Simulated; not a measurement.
Values are calculated unless marked as measured or tabulated.
All-electron atom: Fm1.875+ in [Ne] 3s2 3p(up 3, down 2.125) 3d10 4s2 4p6 4d10 4f14 5s2 5p6 5d10 5f12 6s2 6p6 7s1 (fractional occupations, a model configuration).

Level of theory: scalar-relativistic Kohn-Sham, PBEsol, spin-polarised, spherical densities, point nucleus; open shells are filled with parallel spins first (spin-orbit coupling, left out, can overturn this in heavy ions) (a radial shooting solver on a logarithmic mesh with Libxc functionals).

Energy parts (hartree):
total: -34542.2851
kinetic: 42470.0316
electron-nucleus: -89045.1124
Hartree: 12570.6818
exchange-correlation: -537.8861

Orbitals (lengths in bohr, moments of r in powers of bohr; r(90%) holds 90 % of the orbital's charge):
[
 {"orbital": "1s up", "occ.": "1", "eigenvalue (hartree)": "-5258.988", "r(90%)": "0.0224"},
 {"orbital": "1s down", "occ.": "1", "eigenvalue (hartree)": "-5258.834", "r(90%)": "0.0224"},
 {"orbital": "2s up", "occ.": "1", "eigenvalue (hartree)": "-1019.686", "r(90%)": "0.0788"},
 {"orbital": "2s down", "occ.": "1", "eigenvalue (hartree)": "-1019.588", "r(90%)": "0.0788"},
 {"orbital": "2p up", "occ.": "3", "eigenvalue (hartree)": "-818.3685", "r(90%)": "0.0789"},
 {"orbital": "2p down", "occ.": "3", "eigenvalue (hartree)": "-818.2330", "r(90%)": "0.0789"},
 {"orbital": "3s up", "occ.": "1", "eigenvalue (hartree)": "-266.3251", "r(90%)": "0.191"},
 {"orbital": "3s down", "occ.": "1", "eigenvalue (hartree)": "-266.0984", "r(90%)": "0.191"},
 {"orbital": "3p up", "occ.": "3", "eigenvalue (hartree)": "-211.4724", "r(90%)": "0.204"},
 {"orbital": "3p down", "occ.": "2.125", "eigenvalue (hartree)": "-211.2486", "r(90%)": "0.204"},
 {"orbital": "3d up", "occ.": "5", "eigenvalue (hartree)": "-170.5673", "r(90%)": "0.192"},
 {"orbital": "3d down", "occ.": "5", "eigenvalue (hartree)": "-170.3780", "r(90%)": "0.192"},
 {"orbital": "4s up", "occ.": "1", "eigenvalue (hartree)": "-71.94459", "r(90%)": "0.397"},
 {"orbital": "4s down", "occ.": "1", "eigenvalue (hartree)": "-71.90046", "r(90%)": "0.397"},
 {"orbital": "4p up", "occ.": "3", "eigenvalue (hartree)": "-54.01829", "r(90%)": "0.436"},
 {"orbital": "4p down", "occ.": "3", "eigenvalue (hartree)": "-53.97935", "r(90%)": "0.436"},
 {"orbital": "4d up", "occ.": "5", "eigenvalue (hartree)": "-38.34732", "r(90%)": "0.460"},
 {"orbital": "4d down", "occ.": "5", "eigenvalue (hartree)": "-38.31831", "r(90%)": "0.460"},
 {"orbital": "4f up", "occ.": "7", "eigenvalue (hartree)": "-22.59496", "r(90%)": "0.459"},
 {"orbital": "4f down", "occ.": "7", "eigenvalue (hartree)": "-22.53592", "r(90%)": "0.460"},
 {"orbital": "5s up", "occ.": "1", "eigenvalue (hartree)": "-17.11279", "r(90%)": "0.790"},
 {"orbital": "5s down", "occ.": "1", "eigenvalue (hartree)": "-17.06868", "r(90%)": "0.790"},
 {"orbital": "5p up", "occ.": "3", "eigenvalue (hartree)": "-11.32789", "r(90%)": "0.904"},
 {"orbital": "5p down", "occ.": "3", "eigenvalue (hartree)": "-11.27771", "r(90%)": "0.904"},
 {"orbital": "5d up", "occ.": "5", "eigenvalue (hartree)": "-5.90947", "r(90%)": "1.06"},
 {"orbital": "5d down", "occ.": "5", "eigenvalue (hartree)": "-5.85750", "r(90%)": "1.06"},
 {"orbital": "5f up", "occ.": "7", "eigenvalue (hartree)": "-0.95724", "r(90%)": "1.65"},
 {"orbital": "5f down", "occ.": "5", "eigenvalue (hartree)": "-0.90586", "r(90%)": "1.66"},
 {"orbital": "6s up", "occ.": "1", "eigenvalue (hartree)": "-2.93274", "r(90%)": "1.75"},
 {"orbital": "6s down", "occ.": "1", "eigenvalue (hartree)": "-2.89118", "r(90%)": "1.75"},
 {"orbital": "6p up", "occ.": "3", "eigenvalue (hartree)": "-1.58790", "r(90%)": "2.25"},
 {"orbital": "6p down", "occ.": "3", "eigenvalue (hartree)": "-1.55425", "r(90%)": "2.25"},
 {"orbital": "7s up", "occ.": "1", "eigenvalue (hartree)": "-0.62560", "r(90%)": "4.43"},
 {"orbital": "7s down", "occ.": "0", "eigenvalue (hartree)": "-0.58191", "r(90%)": "4.42"}
]

The highest occupied level is 7s up at -17.023 eV. Summed over all electrons, <r^2> = 59.45 bohr^2, which gives a Langevin (diamagnetic) susceptibility term of -47.1 x 10^-6 cm^3/mol. The density falls to 0.001 e/bohr^3 at r = 4.11 bohr. Spin moment in Bohr magnetons: 3.875.

The run behind this took 0.39 s of wall time on one thread (processor not recorded).
